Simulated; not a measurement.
A structure relaxed at PBE-D4/def2-SVP, charge 0, doublet:

```
atom   x (Å)   y (Å)   z (Å)
 Nb1   0.023  -0.054  -0.023
  C2   0.732   1.976   1.030
  C3   1.664   1.694  -0.018
  C4   2.377   0.508   0.359
  C5   1.888   0.070   1.615
  C6   0.851   0.955   2.032
  H7   0.074   2.851   1.076
  H8   1.831   2.286  -0.925
  H9   3.135  -0.003  -0.245
 H10   2.198  -0.842   2.138
 H11   0.273   0.881   2.962
 C12  -2.002   1.186   0.342
 C13  -2.277  -0.188   0.624
 C14  -2.179  -0.902  -0.619
 C15  -1.854   0.025  -1.645
 C16  -1.718   1.316  -1.060
 H17  -2.045   2.005   1.069
 H18  -2.539  -0.618   1.597
 H19  -2.292  -1.985  -0.747
 H20  -1.659  -0.225  -2.693
 H21  -1.459   2.241  -1.590
 N22   0.881  -0.714  -1.762
 C23   1.398  -1.262  -2.711
 O24   1.907  -1.772  -3.663
 N25   0.168  -1.977   0.666
 C26   0.267  -3.151   0.944
 O27   0.355  -4.303   1.248
```

Problem. Give its formula, name or SMILES.

Solution. NbCp2(NCO)2 (C12H10N2NbO2).

Problem. Summarise the bond lengths by kind (pairs closer than 1.2 times the sum of covalent radii, bridged metal pairs left out).

Solution. 10 × C–C 1.42 to 1.44 Å; 10 × C–Nb 2.39 to 2.48 Å; 2 × C–N 1.21 Å; 2 × C–O 1.19 Å; 2 × N–Nb 2.05 Å; 10 × C–H 1.10 Å. The metal has 12 neighbours: C 2.39 Å, C 2.40 Å, C 2.45 Å, C 2.48 Å, C 2.43 Å, C 2.40 Å, C 2.39 Å, C 2.43 Å, C 2.48 Å, C 2.45 Å, N 2.05 Å, N 2.05 Å.

In the def2 sets Nb takes a core potential; there is no spin–orbit coupling.

Cost: the PBE-D4/def2-SVP relaxation behind this (27 atoms in its input) took 91 s on one NVIDIA H100 GPU, with 2 threads of AMD EPYC 7R13. Command: `dft run in.yaml --threads 2 --pin off --events-out ev --progress --plain --max-ram 32768MiB --backend cuda --devices 0, --max-vram 18GiB`. The host and GPU were shared with other jobs. The program was a development build.
